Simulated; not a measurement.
Question: Isoelectronic series with 15 electrons, all held in the configuration [Ne] 3s2 3p3, which need not be the ground one along the series. All-electron calculation, Dirac Kohn-Sham, PBE, spin-unpolarised, spherical densities, finite nucleus; open shells are shared between the two j in proportion to 2j + 1; Fermi nuclear charge, rms radius of each element as measured or else 0.836 A^(1/3) + 0.57 fm. Program: a radial shooting solver on a logarithmic mesh with Libxc functionals. Total energies (hartree) and orbital eigenvalues (Ry):

ion    E (hartree)      3p3/2      3p1/2
Tb50+   -9216.0999  -324.4225  -338.9453
Ta58+  -11928.1825  -430.3497  -455.4933
Tl66+  -15081.8163  -551.9904  -593.4458
Ac74+  -18734.2231  -689.7761  -755.7151
Bk82+  -22965.7906  -844.1990  -946.4311

Estimate the row of Db90+.

Answer: E (hartree) -27892.0192; 3p3/2 -1015.812; 3p1/2 -1171.701.

Time and hardware: 6 timed runs behind this took 0.04 s of wall time each, on one thread (processor not recorded).
